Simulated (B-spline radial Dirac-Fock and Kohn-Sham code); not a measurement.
## Bk⁵⁵⁺: scattering cross sections and density moments

System: berkelium as Bk⁵⁵⁺, configuration [Kr] 4d6.

Input of the calculation (task.json; shells as n, l, electrons):

```json
{"items": [{
  "Z": 97,
  "q": 55,
  "cfg": [[1, 0, 2], [2, 0, 2], [2, 1, 6], [3, 0, 2], [3, 1, 6], [3, 2, 10], [4, 0, 2], [4, 1, 6], [4, 2, 6]],
  "A": 247,
  "rrms": 5.8153,
  "do": ["scatter"],
  "s": [0.0, 0.05, 0.07, 0.08, 0.1, 0.13, 0.16, 0.2, 0.25, 0.32, 0.4, 0.49, 0.62, 0.77, 0.96, 1.2, 1.5, 1.88, 2.35, 2.93, 3.66, 4.57, 5.71],
  "pz": [0, 0.1, 0.2, 0.3, 0.4, 0.5, 0.6, 0.8, 1.0, 1.2, 1.4, 1.6, 1.8, 2.0, 2.5, 3.0, 4.0, 5.0, 7.0, 10.0, 15.0, 20.0, 30.0, 40.0, 60.0, 100.0],
  "hv_scatter": [1000, 8047.8, 17479.3, 20000, 50000, 100000, 200000, 1000000]
}]}
```

Launch: `python xray_run.py task.json out`

Method: relativistic Hartree-Fock (Dirac-Fock) wave functions, averaged over the configuration. Computed with a B-spline atomic structure program.

```
Sum of ⟨r⟩                          : 6.799 bohr
Sum of ⟨r²⟩                         : 1.695 bohr²
Sum of ⟨1/r⟩                        : 759.24 per bohr
Langevin diamagnetic susceptibility : -1.34 × 10⁻⁶ cm³/mol
Lamb shielding (α²/3)Σ⟨1/r⟩         : 13480 ppm
```

Coherent scattering is the Thomson cross section weighted by f₀², without anomalous dispersion; incoherent scattering is Klein-Nishina weighted by S. The Lamb formula is the non-relativistic shielding expression. Electron correlation is left out. A dash stands where the photon energy is too low for the impulse approximation behind that column.

| hν (keV) | coherent (b) | incoherent (b) | incoherent per electron (b) |
| --- | --- | --- | --- |
| 1 | 1171 | – | – |
| 8.0478 | 1042 | – | – |
| 17.4793 | 735.7 | 4.285 | 0.102 |
| 20 | 662.0 | 5.052 | 0.120 |
| 50 | 244.7 | 10.93 | 0.260 |
| 100 | 88.08 | 13.88 | 0.330 |
| 200 | 28.01 | 14.11 | 0.336 |
| 1000 | 1.464 | 8.627 | 0.205 |

Incoherent scattering overtakes coherent scattering between 200 and 1000 keV.
